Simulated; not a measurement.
`FCC(F)I` → `FC(F)I` + `[CH2]` (triplet) at 298.15 K and 1 bar (formal loss of a carbene).

Computed with an electronic-structure code on PBE0-D4/def2-TZVP structures; ΔE is electronic, products minus reactants. CCSD(T)/CBS adds triple-zeta CCSD(T) − MP2 to the extrapolated MP2 energy (def2 sets, frozen cores). This one scheme is used for every species. Triplets are unrestricted, without spin–orbit coupling. Elements past krypton have def2 core potentials. For I outer-core shells are correlated without core-valence functions, which leaves a few kJ/mol of doubt a bond. Each species was taken in one conformer, which may not be the lowest.

```
          species  CCSD(T)/CBS energy (Eh)  H − E (kJ/mol)  S (J/(mol·K))
        `FCC(F)I`               -574.91548           150.7          332.7
         `FC(F)I`               -535.65810            72.1          301.8
`[CH2]` (triplet)                -39.09499            55.4          195.3
```

H − E and S are ideal-gas, rigid-rotor, harmonic terms from PBE0-D4/def2-TZVP, for one conformer and one mirror image of each species, with the whole ground term of open shells counted as degenerate. 1 Eh = 2625.50 kJ/mol, R = 8.31446 J/(mol·K).

Task: By hand: ΔE, ΔH, ΔS and ΔG.

Result: ΔE = (-535.65810) + (-39.09499) − (-574.91548) = 0.16239 Eh = 426.4 kJ/mol. Δ(H − E) = 72.1 + 55.4 − 150.7 = -23.2, so ΔH = 403.2 kJ/mol. ΔS = 301.8 + 195.3 − 332.7 = 164.4 J/(mol·K). ΔG = 403.2 − 298.15 × (164.4)/1000 = 354.2 kJ/mol.

Task: By hand: the equilibrium constant, and the temperature at which ΔG would vanish if ΔH and ΔS stayed fixed.

Result: log₁₀ K = −ΔG/(RT ln 10) = -62.1. ΔG = 0 at ΔH/ΔS = 2453 K.

The number of gas molecules changes by +1, which sets the sign of ΔS. A doubt of 5 kJ/mol in ΔE shifts log₁₀ K by 0.9 here. Other conformers and mirror images would add mixing entropy, several J/(mol·K) or more a flexible species. A triplet takes part, so the spin changes. These are equilibria of isolated gas molecules and say nothing of rates. Largest T1 diagnostic: 0.011 (customary marks: 0.02 for closed shells, 0.045 for open ones).

Wall-clock times of runs on species here (3 to 8 atoms): PBE0-D4/def2-TZVP relaxation (3 runs), 2.4 to 18 s each; PBE0-D4/def2-TZVP vibrational analysis (3 runs), 1.9 to 88 s each. They ran on 2 to 4 threads of AMD EPYC 7B13 or AMD EPYC 7R13 (where recorded). Some hosts were shared, and the program was a development build.
